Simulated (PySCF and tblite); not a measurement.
Values are calculated unless marked as measured or tabulated.
C₇H₁₅B, numbered as in [CH3:1][CH2:2][B:3]1[CH2:4][CH2:5][CH2:6][CH2:7][CH2:8]1.

Geometries PBE0-D3(BJ)/def2-SVP; weights from B3LYP-D3(BJ)/def2-SVPD (IEF-PCM, chloroform) energies and GFN2-xTB thermal corrections, with symmetry numbers and mirror pairs. Conformers within 3 kcal/mol (GFN2-xTB free energy) were kept, 6 at most. Couplings: B3LYP/pcSseg-1 with pcJ-1 on H, B (gas phase; spin-dipole term only for pairs with B, N, F, Si or P). Couplings are for ¹¹B, ¹H; a prime marks the second kind of pair between the same two sets of atoms. Run with PySCF (density fitting) and tblite.

Torsions listed: C1–C2–B3–C4. The 6-ring runs over atoms 3–4–5–6–7–8. Of a mirror pair one member is shown.

```
conformer                                                                    shape  weight %
        1  6-ring flattened chair (ring torsions 42, -60, 59, -40, 24, -25°); 164°      86.6
        2   6-ring flattened chair (ring torsions -41, 60, -60, 41, -24, 24°); 91°      13.2
        3         6-ring twist-boat (ring torsions -57, 36, 22, -56, 34, 21°); 10°       0.3
```

**Question.** Give the couplings in each conformer and the averages at 298.15 K (pairs that fast motion interchanges averaged).

**Answer.** 
```
  coupling  pairs      1      2      3  average (Hz)
 ³J(H1,B3)      3    4.6    4.7    4.8           4.6
 ²J(H2,B3)      2   -5.4   -5.2   -5.3          -5.4
 ²J(B3,H4)      4   -5.2   -5.1   -4.5          -5.2
 ³J(B3,H5)      4    3.9    3.8    5.2           3.9
 ²J(H1,H1)      3  -14.3  -14.4  -14.3         -14.3
 ³J(H1,H2)      6    8.3    9.3    8.4           8.5
 ²J(H2,H2)      1  -21.6  -10.8  -22.2         -20.1
 ⁴J(H2,H4)      4    1.5    0.5    1.1           1.4
⁴J(H2,H4′)      4    2.2    0.4    2.3           1.9
 ²J(H4,H4)      2  -20.4  -20.5  -19.5         -20.4
 ³J(H4,H5)      4    8.3    8.2   10.3           8.3
³J(H4,H5′)      4    6.8    6.8    4.8           6.8
 ⁴J(H4,H6)      4   -0.5   -0.5   -0.7          -0.5
⁴J(H4,H6′)      4    0.9    0.9    0.4           0.9
 ⁴J(H4,H8)      2    4.3    4.3    1.3           4.3
 ²J(H5,H5)      2  -15.0  -15.0  -15.2         -15.0
 ³J(H5,H6)      4    3.4    3.4   10.8           3.4
³J(H5,H6′)      4    9.1    9.1    6.4           9.1
 ⁴J(H5,H7)      2    0.6    0.6   -0.6           0.6
 ²J(H6,H6)      1  -15.0  -15.1  -15.9         -15.1
```

Cost: the calculation behind this (23 atoms in its input) took 9.8 min of wall time on one thread of Intel Xeon. The host was shared with other jobs, which can slow a run.
